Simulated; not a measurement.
`B[SiH](C)S` → `BC` + `[SiH]S`  (silylene formation by 1,1-elimination)

Gas-phase electronic energies from the program, PBE0-D4/def2-TZVP geometries. CBS: MP2 limit from def2 TZ/QZ plus the TZ coupled-cluster correction, frozen cores. This one scheme is used for every species. Functionals use def2-TZVPP. One conformer a species, not always the lowest.

`B[SiH](C)S`:

Cartesian coordinates in Å:
```
B -1.004 1.723 -0.202
Si 0.372 0.260 -0.201
C 0.003 -1.135 0.994
S 0.544 -0.467 -2.216
H -1.375 2.261 -1.203
H -1.457 2.113 0.835
H 1.657 0.907 0.213
H -0.936 -1.630 0.739
H 0.798 -1.884 0.974
H -0.074 -0.747 2.013
H 1.472 -1.400 -1.944
```

`BC`:

Cartesian coordinates in Å:
```
B -0.027 -0.391 -0.787
C 0.072 0.350 0.569
H -0.865 -0.095 -1.591
H 0.689 -1.320 -1.035
H -0.307 1.373 0.569
H -0.612 -0.223 1.222
H 1.049 0.305 1.053
```

`[SiH]S`:

Cartesian coordinates in Å:
```
Si -0.918 0.596 -0.169
S 0.883 -0.477 0.113
H -1.676 -0.537 0.514
H 1.711 0.418 -0.458
```

```json
{"level": "LDA (SPW92)", "ΔE (kcal/mol)": "35.3"}
{"level": "MP2/def2-QZVPP", "ΔE (kcal/mol)": "35.3"}
```

**Question.** What does CCSD(T)/CBS give? (Best estimate.)

**Answer.** The program gave: +33.0 kcal/mol. The listed levels differ from it by 2.3, 2.3 kcal/mol.

**Question.** What do rigid-rotor, harmonic-oscillator terms from PBE0-D4/def2-TZVP frequencies (298.15 K, 1 bar) make of the CCSD(T)/CBS value? (Estimate.)

**Answer.** The program gave: ΔZPE = -1.5 kcal/mol, ΔH = +31.8 kcal/mol, ΔS = 149 J/(mol·K), ΔG = +21.1 kcal/mol.

Largest T1 diagnostic among the species: 0.016.

Leaving LDA and LC-ωPBE aside and taking each functional with its dispersion term where it has one, the values, not all of them listed here, spread over 9.0 kcal/mol, from BLYP-D4 to r2SCAN0-D4. LDA lies +6.1 kcal/mol from PBE without D4. At CCSD(T), def2-SVP lies −5.5 kcal/mol from the extrapolated value and def2-TZVPP −1.3 kcal/mol.

CCSD(T)/CBS has its own doubt, a few kJ/mol and more with outer-core shells, so smaller differences from it don't rank the levels.

Wall times of runs on species here (4 to 11 atoms): CCSD(T)/def2-SVP single point (3 runs), 0.5 to 7.5 s each on 2 threads; r2SCAN0-D4/def2-TZVPP single point (3 runs), 1.9 to 13 s each on 2 threads; LC-wPBE/def2-TZVPP single point (2 runs), 1.5 to 7 s each on 2 threads; CCSD(T)/def2-TZVPP single point (3 runs), 3.8 s to 13 min each on 2 threads; CCSD(T)/def2-QZVPP single point (2 runs), 6.5 to 27 s each on 2 threads, plus one NVIDIA H100 GPU for one of the runs; MP2/def2-QZVPP single point, 56 s on 2 threads. The processor was Arm Neoverse N1 (where recorded). Some hosts and some GPUs were shared with other jobs. The program was a development build.
